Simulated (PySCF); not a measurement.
Structure problem from calculated spectra and properties.

Formula: C3H10O2Si.

| Quantity | Value |
| --- | --- |
| NMR, other nuclei | isotropic shieldings of nuclei other than C and H, by class: 277 (1 O), 295 (1 O), 367 (1 Si) ppm [GIAO PBE0/pcSseg-1] |
| 1H NMR | chemical shifts (computed TMS as zero) by class: 5.17 (1 H), 3.95 (1 H), 3.82 (1 H), 1.66 (1 H), 1.30 (3 H), 0.11 (3 H) ppm [GIAO PBE0/pcSseg-1] |
| UV, strongest line | among the 6 lowest singlet transitions: S3 at 7.87 eV (157 nm, f = 0.050) [TDDFT PBE0/def2-SVPD] |
| Polarisability | 70.1 au [PBE0/def2-SVPD] |
| UV, first state | lowest singlet excitation: 7.29 eV (170 nm, f = 0.003) [TDDFT PBE0/def2-SVPD] |
| Triplet | lowest triplet excitation (Tamm–Dancoff): 7.12 eV [TDA PBE0/def2-SVPD] |
| 13C NMR | chemical shifts (computed TMS as zero) by class: 60.1 (1 C), 20.6 (1 C), -0.8 (1 C) ppm [GIAO PBE0/pcSseg-1] |
| Dipole | 1.62 D [PBE0/def2-SVPD] |
| Rotational structure | rotational constants A, B, C: 5.086, 1.558, 1.311 GHz [GFN2-xTB] |

Gas-phase values; electronic properties from PySCF, density fitting. Levels stand in brackets. One conformer (not necessarily the lowest) at the GFN2-xTB geometry, without solvent, vibrations or thermal averaging. Each NMR value is the plain mean over a class of atoms that symmetry, rotation or inversion makes alike.

Problem. Propose a structure and show how it fits.

Solution. Numbering: `[CH3:1][CH2:2][O:3][Si@@H:4]([CH3:5])[OH:6]`. Its formula, C3H10O2Si, gives 0 degrees of unsaturation, so no ring and no π bond. 3 carbons fall into 3 classes; from least to most shielded: sp3 carbon bound to oxygen [C2] (60.1 ppm), methyl carbon [C1] (20.6 ppm), Si-methyl carbon [C5] (-0.8 ppm). Hydrogen classes from least to most shielded: 1 H on an oxygen-bound silicon, Si4 (5.17 ppm), 1 H on an sp3 carbon bound to oxygen, C2 (3.95 ppm), 1 H on an sp3 carbon bound to oxygen, C2 (3.82 ppm), 1 H on a silanol oxygen, O6 (1.66 ppm), 3 H on a methyl carbon, C1 (1.30 ppm, a mean of values up to 0.5 ppm apart in this geometry), 3 H on an Si-methyl carbon, C5 (0.11 ppm). The other shieldings belong to: 277 ppm, silyl ether oxygen [O3]; 295 ppm, silanol oxygen [O6]; 367 ppm, oxygen-bound silicon [Si4]. The optimised geometry has point group C1 and is an asymmetric top. Structure: `CCO[Si@@H](C)O`. Computed isomers that give other values at the same levels: `CCC[SiH](O)O` (13C chemical shifts (computed TMS as zero) by class: 24.7 (1 C), 21.0 (1 C), 18.7 (1 C) ppm). The assignments are read from this structure; whether some other isomer fits the data as well wasn't checked. The mirror image fits equally.

Shape of the structure used: `[CH3:1][CH2:2][O:3][Si@@H:4]([CH3:5])[OH:6]`: C1–C2–O3–Si4 -176°, C2–O3–Si4–C5 59°, H–O6–Si4–O3 26°.

Wall time of the runs with 16 atoms in the input: PBE0/pcSseg-1 NMR shielding (2 runs), 24 to 52 s each; TDDFT PBE0/def2-SVPD, 76 s. They ran on one thread of Arm Neoverse V1 (where recorded). Each time covers all that its run computed. Some hosts were shared with other jobs.
